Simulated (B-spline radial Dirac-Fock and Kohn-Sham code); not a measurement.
Binding energies of Ds³⁷⁺ at several levels of theory

System: darmstadtium as Ds³⁷⁺, [Xe] 4f14 5d5 (predicted ground configuration).

The density-functional columns are spherical, spin-unpolarised Dirac-Kohn-Sham results without Breit or QED terms: −ε is minus the orbital energy of the initial state and ΔSCF the difference of two total energies. The reference in the last column comes from relaxed Dirac-Fock hole states (ΔSCF) with Breit and QED corrections and a finite nucleus. All numbers are from a radial B-spline solver, in eV; a selection of levels is shown. For the 1s level of heavy atoms much of the gap between ΔSCF and the reference is the Breit and QED part, -1415.3 eV here; for other levels the error of the functional can be larger.

| level | LDA −ε | LDA ΔSCF | Dirac-Fock |
| --- | --- | --- | --- |
| 1s | 183288.1 | 184381.8 | 182933.2 |
| 2s | 37880.1 | 38112.2 | 38067.1 |
| 2p1/2 | 36933.3 | 37243.7 | 36992.7 |
| 2p3/2 | 27159.0 | 27368.8 | 27336.8 |
| 3s | 10974.8 | 11056.5 | 11130.9 |
| 3p1/2 | 10509.7 | 10598.7 | 10627.6 |
| 3p3/2 | 8151.4 | 8223.7 | 8281.0 |
| 3d3/2 | 7415.6 | 7500.7 | 7517.3 |
| 3d5/2 | 7002.3 | 7082.7 | 7110.1 |
| 4s | 3924.8 | 3967.3 | 4025.2 |
| 4p1/2 | 3698.2 | 3741.4 | 3783.1 |
| 4p3/2 | 3020.1 | 3058.1 | 3104.2 |
| 4d3/2 | 2665.0 | 2704.0 | 2731.0 |
| 4d5/2 | 2551.9 | 2589.7 | 2617.7 |
| 4f5/2 | 2088.6 | 2129.3 | 2131.1 |
| 4f7/2 | 2054.9 | 2095.0 | 2098.5 |
| 5s | 1793.3 | 1818.3 | 1829.6 |
| 5p1/2 | 1689.4 | 1714.2 | 1714.2 |
| 5p3/2 | 1468.2 | 1490.2 | 1494.6 |
| 5d | 1287.7 | 1308.8 | 1305.8 |

Values without a named source are computed, but for edge energies of neutral atoms, which are taken from tables.
